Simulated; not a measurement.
Task: Coulomb parameter of the 5f shell of neutral americium in the model configuration [Rn] 5f5 6d2 7s2, as a second difference U = [E(n + 0.25) + E(n - 0.25) - 2 E(n)] / (0.25)^2 with all orbitals relaxed. "Bare": the charge of the atom changes with n. "Screened": the 6d shell takes up the change at fixed total charge, which measures U(5f,5f) + U(6d,6d) - 2 U(5f,6d). Method: scalar-relativistic Kohn-Sham, PBEsol, spin-unpolarised, spherical densities, finite nucleus; Fermi nuclear charge, rms radius 5.9048 fm; computed with a radial shooting solver on a logarithmic mesh with Libxc functionals. Estimate both.

Result: U(bare) = 10.701 eV, U(screened by 6d) = 2.858 eV, against the Slater integral F0(5f,5f) = 20.306 eV with frozen orbitals. The step up makes a negative ion, whose loosely bound charge lowers the bare value.

Time and hardware: 5 timed runs behind this took 0.14 s of wall time each, on one thread (processor not recorded).
